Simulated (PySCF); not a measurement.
CH3ClF2OSi, SMILES OC[Si](F)(F)Cl.

Coordinates come from a B3LYP-D3(BJ)/def2-SVP optimisation. The structure was generated by enumeration, and PubChem lists no compound with its InChIKey, so it may never have been made. Other conformers were not sampled.

Two levels are set side by side: TDA-PBE/def2-SVPD (PySCF) and TDA-ωB97X/def2-SVPD (PySCF). Vertical, same geometry. The lowest singlet is HOMO→LUMO 98 % with PBE and HOMO→LUMO 47 %, HOMO→LUMO+1 41 % with the other functional; states are paired by order. Differences are taken from unrounded values.

```
quantity                              TDA-ωB97X  TDA-PBE  TDA-PBE minus TDA-ωB97X
------------------------------------  ---------  -------  -----------------------
lowest singlet excitation (eV)             7.32     5.97                    -1.36
lowest triplet excitation (TDA) (eV)       6.86     5.71                    -1.15
```

Functionals without exact exchange tend to place singlet excitations lower, as here. Differences between two approximate levels are no errors against the true value.

Rough cost on one machine, each run with all the roots and properties that it gave: TDA-ωB97X against TDA-PBE about 4 times.
